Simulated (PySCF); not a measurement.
## 17O chemical shifts

Theoretical values (PySCF 2.14): GFN2-xTB geometry, PBE0/pcSseg-1 with gauge-including orbitals. Relativity neglected, single conformer, fast rotation and ring inversion assumed for equivalent nuclei, in vacuum.

Shieldings were converted by a linear fit to measured shifts: 17O (scatter 10.7 ppm rms, 12.2 ppm with the 3 outliers that the fit left out vs liquid water, solution or neat liquid). Occasional misses reach two or three times the rms, and more in compound classes unlike the fitted ones.

**Question.** Give the 17O shifts of `CCOC/C=C\C#N`, `C=C/C=C\CNC=O`, `CCCc1ncco1`, `CN(C)c1ccoc1`, `C[C@]1(OC(F)F)CCO1`.

**Answer.** 
```json
{"compound": "CCOC/C=C\\C#N", "environment": "ether oxygen", "δ (ppm)": "10.0"}
{"compound": "C=C/C=C\\CNC=O", "environment": "amide-type carbonyl oxygen", "δ (ppm)": "335.0"}
{"compound": "CCCc1ncco1", "environment": "aromatic ring oxygen", "δ (ppm)": "251.4"}
{"compound": "CN(C)c1ccoc1", "environment": "aromatic ring oxygen", "δ (ppm)": "214.1"}
{"compound": "[CH3:1][C@:2]1([O:3][CH:4]([F:5])[F:6])[CH2:7][CH2:8][O:9]1", "environment": "O3: ether oxygen", "δ (ppm)": "123.1"}
{"compound": "[CH3:1][C@:2]1([O:3][CH:4]([F:5])[F:6])[CH2:7][CH2:8][O:9]1", "environment": "O9: ether oxygen", "δ (ppm)": "40.2"}
```

**Question.** Order these by 17O shift, lowest first.
A. CCCc1ccno1
B. CCCOC(C)C
C. CC(C)[C@H](C)CO
D. CNc1ccoc1C

**Answer.** C (-11.8 ppm, alcohol oxygen), B (31.6 ppm, ether oxygen), D (224.3 ppm, aromatic ring oxygen), A (339.8 ppm, aromatic ring oxygen).

In solution the two oxygens of a carboxylic acid give one averaged line by proton exchange, and hydrogen bonding shields acid and N–H amide carbonyl oxygens by tens of ppm; neither is in these numbers.

Run times: 9 timed runs behind this (PBE0/pcSseg-1 NMR shielding; inputs of 17 to 21 atoms) took 18 s to 1.7 min of wall time each (median 29 s), on one thread of Arm Neoverse N1 or Arm Neoverse V2 (where recorded). Some hosts were shared with other jobs, which can slow a run.
